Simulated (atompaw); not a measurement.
# Building the PAW (atompaw) potential for At (Z = 85) (PBEsol, scalar-relativistic).

astatine (At), PAW, made with atompaw 4.2.0.5 (PBEsol, scalar-relativistic). Core [Xe] 4f14 5d10, reference 6s1 6p6. Waves: 6s (bound); 6s channel at 0.8 Ry; 6p (bound); 6p channel at 0.8 Ry. Local part: bessel scheme, radius 1.40 bohr. Core correction: smooth core density matched at 1.80 bohr. Augmentation charge: besselshape compensation charge, radius 1.85 bohr; PAW radius 1.85 bohr; waves and projectors: bloechl.

All-electron outer shells of the reference configuration (PBEsol, scalar-relativistic, ld1.x):

| shell | level (eV) | outermost node (bohr) | outermost maximum (bohr) |
| --- | --- | --- | --- |
| 5p | -118.44 | 0.46 | 0.81 |
| 5d | -41.14 | 0.49 | 0.97 |
| 6s | -20.38 | 0.93 | 1.70 |
| 6p | -7.31 | 1.07 | 2.16 |

Does the generator finish with these settings?

No. atompaw 4.2.0.5 stopped with "atompaw: The overlap operator has at least one negative eigenvalue!": the overlap operator built from these waves and projectors is not positive definite.

Run time: the atompaw run behind this lasted 12 s of wall time on one thread (processor not recorded).
